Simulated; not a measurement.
Reactions of `BC(=C)Cl`.

Isolated molecules relaxed with PBE0-D4/def2-TZVP; ΔE leaves out vibrations. CCSD(T)/CBS is the MP2 limit (def2-TZVPP, def2-QZVPP) plus CCSD(T) − MP2 in def2-TZVPP, frozen cores. This one scheme is used for every species, atoms too. DFT in def2-TZVPP. Open shells (•) are unrestricted, without spin–orbit coupling. Spin–orbit coupling would lower the free atoms: a little for B, C, Cl. Elements past krypton have def2 core potentials. Bonds to Ga, Ge, Se, Sn are less sure, by a few kJ/mol each and by 10 to 20 or more in all where they break to atoms, as the def2 sets lack core-valence functions. Scalar relativity is left out up to krypton. One conformer a species, not always the lowest.

```csv
reaction,PBE0-D4 (kJ/mol),B2PLYP (kJ/mol),r2SCAN-D4 (kJ/mol),ωB97M-V (kJ/mol)
`BC(=C)Cl` → `C=CBCl`,-155,-156,-156,-155
`BC(=C)Cl` + `C1N[SiH2]1` → `BC(=C)N1C[SiH2]1` + HCl,-29,-23,-26,-22
`BC(=C)Cl` → B• + 2 C• + Cl• + 4 H•,3045,2990,3036,3026
`BC(=C)Cl` + H₂S → `BS` + `C=CCl`,-76,-74,-77,-72
`BC(=C)Cl` + `[CH3][SnH2][SiH3]` → `[BH2][SnH]([CH3])[SiH3]` + `C=CCl`,38,41,41,42
`BC(=C)Cl` + H₂Se → `C=C(Cl)[SeH]` + BH₃,82,81,83,82
`BC(=C)Cl` + silanol → `C=C(Cl)O[SiH3]` + BH₃,89,93,87,88
`BC(=C)Cl` + `CC[SiH2]C` → `BC[SiH2]CC` + `C=CCl`,3,9,4,4
`BC(=C)Cl` + `[OH][GaH2]` → `B[O][GaH2]` + `C=CCl`,-106,-112,-108,-110
`BC(=C)Cl` + `[NH2][GeH3]` → `BC(=C)[NH][GeH3]` + HCl,-22,-15,-20,-17
```

Give the CCSD(T)/CBS values in the same order. (Best estimate.)

The calculation gave: -155, -23, 3000, -71, 35, 79, 96, 6, -105, -18 kJ/mol.

Largest T1 diagnostic: 0.016, for `B[O][GaH2]`.

Wall-clock times of runs on species here (2 to 16 atoms): PBE0-D4/def2-TZVPP single point (21 runs), 0.2 to 4.9 s each on 2 to 4 threads, plus one NVIDIA H100 GPU for one of the runs; PBE0-D4/def2-TZVP vibrational analysis (16 runs), 1.5 s to 2.5 min each on 2 to 4 threads. They ran on various AMD EPYC, Arm Neoverse and Intel Xeon processors (where recorded). Some hosts and some GPUs were shared, so the times are rough. The program was a development build.
